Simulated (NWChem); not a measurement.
Species: BNH4F2; SMILES of its parts FBF.N

```xyz
8

B      0.4200     0.2507     0.0000
H      1.6453     0.1905     0.0000
F     -0.1455     0.7522     1.1501
F     -0.1455     0.7522    -1.1501
N     -0.0913    -1.3451     0.0000
H      0.2432    -1.8355    -0.8297
H      0.2432    -1.8355     0.8297
H     -1.1136    -1.3661     0.0000
```
Atoms are numbered in this order, from 1.

Program: NWChem. The geometry was optimised at PBE0/def2-SVP. Vzz is the largest principal value of the second derivative of the potential at the nucleus (NWChem prints the opposite sign); η is the asymmetry. Non-relativistic.

```
level                   Vzz B1 (a.u.)  η B1  Vzz N5 (a.u.)  η N5
----------------------  -------------  ----  -------------  ----
Hartree-Fock/cc-pVTZ           -0.192  0.98         -0.581  0.01
Hartree-Fock/def2-TZVP            ___  0.92            ___  0.01
PBE0/def2-TZVP                 -0.188  0.86         -0.514  0.01
PBE0/cc-pVTZ                   -0.187  0.91         -0.503  0.01
```

Fill in the missing entries.


- Hartree-Fock/def2-TZVP, Vzz B1 (a.u.): -0.197
- Hartree-Fock/def2-TZVP, Vzz N5 (a.u.): -0.593
